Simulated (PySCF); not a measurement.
Finite-field polarisability of Br⁻ (bromine, charge -1)

[Kr], closed-shell 1S. All numbers are calculated (PySCF 2.14, no relativity, point nucleus, in dyall-av2z). Frozen: [Ar] 3d10. Energy changes in a uniform field (μhartree):

```tsv
axis	F (au)	HF	MP2	CCSD	CCSD(T)
x	0.0026	-102.831	-107.287	-108.177	-109.295
x	0.0052	-411.441	-429.281	-432.848	-437.323
```

Q: Derive α along x at CCSD(T) from the two fields.

A: With ΔE = −αF²/2 − γF⁴/24, α = −(16 ΔE(F) − ΔE(2F))/(6F²) = 32.33 bohr³.

Q: And the mean polarisability at each level?

A: HF 30.42, MP2 31.74, CCSD 32.00, CCSD(T) 32.33 bohr³.

The polarisability of an anion needs two sets of diffuse s and p functions; this basis lacks them, so these values show the method and not the converged property.

A double-zeta set is small for polarisabilities.
